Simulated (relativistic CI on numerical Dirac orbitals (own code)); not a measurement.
# One change at a time: Md4+

Base calculation: Dirac-Coulomb-Breit CI, separate exchange-only KLI orbitals for each configuration, QED by a radiative potential, valence Slater integrals scaled by 0.85, P86 correlation energy added to each configuration.

Configurations in the expansion (outside the closed core [Xe] 4f14 5d10): 5f11 6s2 6p6, 5f10 6s2 6p6 6d, 5f13 6s2 6p4, 5f10 6s2 6p6 7s, 5f12 6s2 6p5, 5f10 6s2 6p6 7p, 5f10 6s2 6p6 8s, 5f10 6s2 6p6 8p, 5f13 6p6, 5f13 6s 6p5, 5f12 6s 6p6. Levels of other configurations are missing.

The lowest level and the first level of each name with at least 55 % of one term (blank where a level has no safe partner in the second run):

| Level | Base (cm⁻¹) | Shift (cm⁻¹) |
| --- | --- | --- |
| 5f11 6s2 6p6 4I°_15/2 | 0.0 | 0.0 |
| 5f11 6s2 6p6 2H°_11/2 | 11617.8 | -0.9 |
| 5f11 6s2 6p6 4I°_13/2 | 14718.0 | 0.0 |
| 5f11 6s2 6p6 4F°_7/2 | 25956.3 | 0.0 |
| 5f11 6s2 6p6 2K°_15/2 | 29997.0 | 0.0 |
| 5f11 6s2 6p6 4G°_9/2 | 31354.1 | -0.1 |
| 5f11 6s2 6p6 2P°_1/2 | 34945.3 | -2.8 |
| 5f11 6s2 6p6 2I°_11/2 | 40861.5 | -1.2 |
| 5f11 6s2 6p6 4D°_7/2 | 40984.3 | +0.1 |
| 5f11 6s2 6p6 2L°_17/2 | 42741.8 | +0.7 |
| 5f11 6s2 6p6 2H°_9/2 | 49511.9 | -0.3 |
| 5f11 6s2 6p6 2L°_15/2 | 57257.1 | +0.5 |
| 5f11 6s2 6p6 4D°_1/2 | 58512.0 | -0.4 |
| 5f11 6s2 6p6 2F°_5/2 | 74163.9 | +0.3 |
| 5f10 6s2 6p6 6d 6L_21/2 | 122932.1 | -296.0 |

At this charge configurations can still be misplaced by up to about 7 % of their energy. Levels and lines within the n = 5 or 6 shells can be off by up to 10 % or somewhat more, and those that change n by about 2 %, since core polarisation is missing. Levels that differ in their count of f electrons can be misplaced by several ten thousand cm⁻¹, since the correlation energy of f electrons is missing or only estimated; rates across such gaps can be off by orders of magnitude.

(1) One thing was changed in a second run, which moved the levels as shown. Which?
A. self-excluded LDA correlation estimate
B. no correlation estimate
C. configuration mixing switched off
D. Breit term removed
E. only the first 3 configurations
F. QED terms removed

## Answers

(1) A. Self-excluded LDA correlation estimate. A correlation estimate moves all levels of a configuration together before mixing; mixed levels move by a weighted share.

LS names give the leading component of a level, which can be under half, so a name can repeat, a term be missing and a line seem to break the LS rules.

Run times: of two timed runs behind this, the shorter took 2.5 s of wall time and the longer 2.6 s, on one thread (processor not recorded).
